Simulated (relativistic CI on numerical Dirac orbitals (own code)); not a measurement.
# Pu⁶⁸⁺: computed level list

Computed by Dirac-Coulomb-Breit CI, KLI orbitals optimised for each configuration, model QED (radiative potential, 1s self-energy scaled to tabulated hydrogen-like ionisation energies), unscaled Slater integrals (own radial code, finite nucleus).

CI space (outside the closed core [Ne]): 3s2 3p6 3d8, 3s2 3p5 3d9, 3s2 3p4 3d10, 3s 3p6 3d9, 3p6 3d10, 3s 3p5 3d10, 3s2 3p6 3d7 4s, 3s2 3p6 3d7 4p, 3s2 3p4 3d9 4s, 3s2 3p6 3d7 4d, 3s2 3p5 3d8 4s, 3s2 3p4 3d9 4p, 3s2 3p6 3d7 4f, 3s2 3p4 3d9 4d, 3s2 3p5 3d8 4p, 3s 3p5 3d9 4s, 3s2 3p6 3d6 4s2, 3s2 3p5 3d8 4d, 3s 3p5 3d9 4p, 3s2 3p6 3d6 4s 4p, 3s 3p6 3d8 4s, 3s2 3p5 3d8 4f, 3s 3p5 3d9 4d, 3s2 3p6 3d7 5s, 3s2 3p6 3d6 4s 4d, 3s2 3p6 3d6 4p2, 3s2 3p5 3d7 4s2, 3p6 3d9 4s, 3s2 3p6 3d7 5p, 3s 3p6 3d8 4p, 3s2 3p6 3d6 4p 4d, 3s2 3p6 3d7 5d, 3s2 3p5 3d7 4s 4p, 3p6 3d9 4p, 3s2 3p6 3d7 5f, 3s2 3p6 3d7 5g. Levels of other configurations are missing.

The lowest level is 3s2 3p6 3d8 3F_4, with 83 % of that term; Hund's rules for 3s2 3p6 3d8 give 3F with J = 4, in agreement.

```csv
No.,Configuration,Term,J,E (Ry),%,Next component (%),jj configuration (%)
1,3s2 3p6 3d8,3F,4,0.000,83,17 1G,3d5/2^4 (100)
2,3s2 3p6 3d8,1D,2,0.939,48,43 3P,3d5/2^4 (100)
3,3s2 3p6 3d8,1S,0,3.077,55,45 3P,3d5/2^4 (100)
4,3s2 3p6 3d8,3F,3,15.354,100,,3d3/2^3 3d5/2^5 (100)
5,3s2 3p6 3d8,3P,2,16.338,51,28 3F,3d3/2^3 3d5/2^5 (100)
6,3s2 3p6 3d8,1G,4,16.759,83,17 3F,3d3/2^3 3d5/2^5 (100)
7,3s2 3p6 3d8,3P,1,16.921,100,,3d3/2^3 3d5/2^5 (100)
8,3s2 3p6 3d8,3F,2,31.425,64,30 1D,3d3/2^2 3d5/2^6 (100)
9,3s2 3p6 3d8,3P,0,33.924,55,45 1S,3d3/2^2 3d5/2^6 (100)
10,3s2 3p5 3d9,3F°,4,52.397,100,,3p3/2^3 3d5/2^5 (100)
11,3s2 3p5 3d9,1D°,2,53.407,50,40 3P°,3p3/2^3 3d5/2^5 (100)
12,3s2 3p5 3d9,3D°,3,55.020,75,21 1F°,3p3/2^3 3d5/2^5 (99)
13,3s2 3p5 3d9,1P°,1,56.145,57,34 3P°,3p3/2^3 3d5/2^5 (100)
14,3s2 3p5 3d9,3D°,2,69.253,54,18 3F°,3p3/2^3 3d3/2^3 3d5/2^6 (100)
15,3s2 3p5 3d9,3P°,0,70.085,100,,3p3/2^3 3d3/2^3 3d5/2^6 (100)
16,3s2 3p5 3d9,3P°,1,70.178,50,42 3D°,3p3/2^3 3d3/2^3 3d5/2^6 (100)
17,3s2 3p5 3d9,3F°,3,70.186,55,42 1F°,3p3/2^3 3d3/2^3 3d5/2^6 (99)
18,3s2 3p4 3d10,3P,2,107.961,67,33 1D,3p3/2^2 (100)
19,3s2 3p4 3d10,1S,0,110.103,65,34 3P,3p3/2^2 (100)
20,3s2 3p5 3d9,3P°,2,131.374,48,36 3D°,3p1/2 3p3/2^4 3d5/2^5 (100)
21,3s2 3p5 3d9,3F°,3,131.999,41,37 1F°,3p1/2 3p3/2^4 3d5/2^5 (100)
22,3s2 3p5 3d9,3F°,2,145.162,74,20 1D°,3p1/2 3p3/2^4 3d3/2^3 3d5/2^6 (100)
23,3s2 3p5 3d9,3D°,1,148.526,49,35 1P°,3p1/2 3p3/2^4 3d3/2^3 3d5/2^6 (100)
24,3s 3p6 3d9,3D,3,156.746,100,,3s 3d5/2^5 (100)
25,3s 3p6 3d9,1D,2,157.947,53,46 3D,3s 3d5/2^5 (99)
26,3s 3p6 3d9,3D,1,172.436,100,,3s 3d3/2^3 3d5/2^6 (100)
27,3s 3p6 3d9,3D,2,172.995,53,44 1D,3s 3d3/2^3 3d5/2^6 (97)
28,3s2 3p4 3d10,3P,1,184.817,100,,3p1/2 3p3/2^3 (100)
29,3s2 3p4 3d10,1D,2,186.254,66,31 3P,3p1/2 3p3/2^3 (96)
30,3s 3p5 3d10,3P°,2,209.391,100,,3s 3p3/2^3 (100)
31,3s 3p5 3d10,1P°,1,213.037,63,37 3P°,3s 3p3/2^3 (100)
32,3s2 3p6 3d7 4s,5F,5,216.746,53,39 3G,3d5/2^3 4s (100)
33,3s2 3p6 3d7 4s,3F,4,217.111,43,22 1G,3d5/2^3 4s (100)
34,3s2 3p6 3d7 4s,3P,2,218.203,51,18 3D,3d5/2^3 4s (100)
35,3s2 3p6 3d7 4s,1P,1,218.347,32,31 3P,3d5/2^3 4s (100)
36,3s2 3p6 3d7 4s,3D,3,218.980,53,22 5P,3d5/2^3 4s (99)
37,3s2 3p6 3d7 4s,1D,2,219.199,31,22 3D,3d5/2^3 4s (99)
38,3s2 3p6 3d7 4p,3F°,4,227.471,34,28 5D°,3d5/2^3 4p1/2 (100)
39,3s2 3p6 3d7 4p,3G°,5,227.622,37,17 3H°,3d5/2^3 4p1/2 (100)
40,3s2 3p6 3d7 4p,3P°,1,228.861,30,22 3D°,3d5/2^3 4p1/2 (99)
41,3s2 3p6 3d7 4p,3D°,2,228.922,29,23 3F°,3d5/2^3 4p1/2 (100)
42,3s2 3p6 3d7 4p,3P°,2,229.659,28,27 3D°,3d5/2^3 4p1/2 (99)
43,3s2 3p6 3d7 4p,3F°,3,229.749,27,23 3D°,3d5/2^3 4p1/2 (99)
44,3s2 3p6 3d7 4s,5F,4,232.263,72,10 3F,3d3/2^3 3d5/2^4 4s (100)
45,3s2 3p6 3d7 4s,3F,3,232.501,46,34 5F,3d3/2^3 3d5/2^4 4s (100)
```

Energies count from the lowest computed level; ° marks odd parity. Filled j subshells are mostly left out of the jj labels.

The mean weight of the leading LS term, summed over parents, in these 45 levels is 61 %, and that of the leading jj configuration (from the same eigenvectors) 100 %, so the LS labels are nominal.

At this charge energies of transitions that change n are usually good to better than 1 %, and those within a shell (Δn = 0) to a few per cent.

LS names give the leading component of a level, which can be under half, so a name can repeat, a term be missing and a line seem to break the LS rules.

Cost: the calculation behind this needed 17 s (wall time) on one thread (processor not recorded).
